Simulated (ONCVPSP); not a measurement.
## Ar ONCV: all-electron and pseudo phase curves

ONCVPSP 4.0.1 input, shortened (lines: element, Z, core and valence counts, functional; n l f; lmax; l rc ep ncon nbas qcut; lloc lpopt rc5 dvloc0; l nproj debl; icmod fcfact rcfact), PBEsol, scalar-relativistic:

```
  Ar 18.00    1    4  -116133      upf
    1    0    2.00
    2    0    2.00
    2    1    6.00
    3    0    2.00
    3    1    5.50
    2
    0    0.80    0.00    4    7   19.90
    1    0.50    0.00    4    8   33.30
    2    0.65    0.34    4    7   14.40
    4    2    0.45    0.00
    0    2    2.00
    1    2    1.80
    2    2    3.60
    0    0.00    0.00
```

The phase is arctan(r·R′/R) of the radial function R(r), unwrapped; energies in Ha, scanned from -12 to 5 Ha. A pole is an energy at which the radial function vanishes at the test radius. The pseudo phase is shifted by a multiple of π to meet the all-electron one at the reference energy, and phase errors are pseudo minus all-electron; the curves can meet again beyond the range given. Levels narrower than the energy grid can be missing from the lists of poles.

For each channel, where are the poles, and over which energies does the pseudopotential scatter like the atom?

```tsv
channel	radius (bohr)	reference energy (Ha)	poles, all-electron	poles, pseudo	unbroken range about the reference energy with phases within 0.05 rad	phase error 1 Ha above the reference energy (rad)
s	0.81	-1.11	-10.20	-10.20	the whole range	+0.000
p	0.51	-0.59	-1.71	-1.71	the whole range	+0.000
d	0.66	0.34	none	none	the whole range	+0.000
```

Phases in the p channel:

| E (Ha) | all-electron | pseudo |
| --- | --- | --- |
| -11.96 | -0.650 | -0.650 |
| -11.08 | -0.821 | -0.821 |
| -10.20 | -0.964 | -0.964 |
| -9.32 | -1.081 | -1.081 |
| -8.44 | -1.178 | -1.178 |
| -7.56 | -1.258 | -1.258 |
| -6.68 | -1.325 | -1.325 |
| -5.80 | -1.382 | -1.382 |
| -4.92 | -1.432 | -1.432 |
| -4.04 | -1.475 | -1.475 |
| -3.16 | -1.514 | -1.514 |
| -2.28 | -1.549 | -1.549 |
| -1.40 | -1.582 | -1.582 |
| -0.52 | -1.612 | -1.612 |
| 0.36 | -1.641 | -1.641 |
| 1.24 | -1.669 | -1.669 |
| 2.12 | -1.696 | -1.696 |
| 3.00 | -1.722 | -1.722 |
| 3.88 | -1.749 | -1.749 |
| 4.76 | -1.776 | -1.776 |

Cost: the ONCVPSP run behind this took 3 s (wall time) on one thread (processor not recorded).
